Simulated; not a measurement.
Results of a calculation; reference values are marked as such.
The berkelium ion Bk4+, configuration [Rn] 5f7.

Code: a radial shooting solver on a logarithmic mesh with Libxc functionals. Model: Dirac Kohn-Sham, PBE, spin-unpolarised, spherical densities, point nucleus; open shells are shared between the two j in proportion to 2j + 1.

Energy parts (Ry):
| part | energy |
|---|---|
| total | -64452.1926 |
| kinetic | 81746.1799 |
| electron-nucleus | -168673.5575 |
| Hartree | 23530.4221 |
| exchange-correlation | -1055.2371 |

Orbitals (lengths in bohr, moments of r in powers of bohr; r(90%) holds 90 % of the orbital's charge):
1s1/2: occ. 2; eigenvalue (Ry) -9705.940; <1/r> 136.2; <r^4> 1.462e-07; r(90%) 0.0234
2s1/2: occ. 2; eigenvalue (Ry) -1852.625; <1/r> 34.81; <r^4> 0.00001930; r(90%) 0.0826
2p1/2: occ. 2; eigenvalue (Ry) -1788.631; <1/r> 34.64; <r^4> 0.00001088; r(90%) 0.0712
2p3/2: occ. 4; eigenvalue (Ry) -1420.959; <1/r> 24.24; <r^4> 0.00002260; r(90%) 0.0857
3s1/2: occ. 2; eigenvalue (Ry) -477.9746; <1/r> 12.56; <r^4> 0.0006860; r(90%) 0.201
3p1/2: occ. 2; eigenvalue (Ry) -449.0529; <1/r> 12.44; <r^4> 0.0005769; r(90%) 0.193
3p3/2: occ. 4; eigenvalue (Ry) -363.1445; <1/r> 9.677; <r^4> 0.0009812; r(90%) 0.220
3d3/2: occ. 4; eigenvalue (Ry) -318.6673; <1/r> 9.581; <r^4> 0.0006121; r(90%) 0.196
3d5/2: occ. 6; eigenvalue (Ry) -301.8146; <1/r> 9.058; <r^4> 0.0007099; r(90%) 0.203
4s1/2: occ. 2; eigenvalue (Ry) -127.9722; <1/r> 5.386; <r^4> 0.01355; r(90%) 0.420
4p1/2: occ. 2; eigenvalue (Ry) -114.7718; <1/r> 5.265; <r^4> 0.01363; r(90%) 0.422
4p3/2: occ. 4; eigenvalue (Ry) -91.77653; <1/r> 4.319; <r^4> 0.02191; r(90%) 0.474
4d3/2: occ. 4; eigenvalue (Ry) -71.17980; <1/r> 4.144; <r^4> 0.02226; r(90%) 0.478
4d5/2: occ. 6; eigenvalue (Ry) -67.03896; <1/r> 3.960; <r^4> 0.02528; r(90%) 0.494
4f5/2: occ. 6; eigenvalue (Ry) -39.91528; <1/r> 3.713; <r^4> 0.02459; r(90%) 0.491
4f7/2: occ. 8; eigenvalue (Ry) -38.78847; <1/r> 3.644; <r^4> 0.02612; r(90%) 0.499
5s1/2: occ. 2; eigenvalue (Ry) -31.63973; <1/r> 2.427; <r^4> 0.2279; r(90%) 0.847
5p1/2: occ. 2; eigenvalue (Ry) -26.31855; <1/r> 2.312; <r^4> 0.2670; r(90%) 0.883
5p3/2: occ. 4; eigenvalue (Ry) -20.52075; <1/r> 1.955; <r^4> 0.4323; r(90%) 0.996
5d3/2: occ. 4; eigenvalue (Ry) -12.78469; <1/r> 1.739; <r^4> 0.6793; r(90%) 1.12
5d5/2: occ. 6; eigenvalue (Ry) -11.91673; <1/r> 1.667; <r^4> 0.7813; r(90%) 1.16
5f5/2: occ. 3; eigenvalue (Ry) -3.53926; <1/r> 1.192; <r^4> 3.902; r(90%) 1.72
5f7/2: occ. 4; eigenvalue (Ry) -3.41525; <1/r> 1.164; <r^4> 4.307; r(90%) 1.77
6s1/2: occ. 2; eigenvalue (Ry) -7.13176; <1/r> 1.038; <r^4> 4.977; r(90%) 1.83
6p1/2: occ. 2; eigenvalue (Ry) -5.50340; <1/r> 0.9324; <r^4> 7.473; r(90%) 2.03
6p3/2: occ. 4; eigenvalue (Ry) -4.47744; <1/r> 0.7892; <r^4> 12.95; r(90%) 2.34

The highest occupied level is 5f7/2 at -46.467 eV. The density falls to 0.001 e/bohr^3 at r = 3.27 bohr.

Timing: the run behind this took 0.31 s on one thread (processor not recorded).
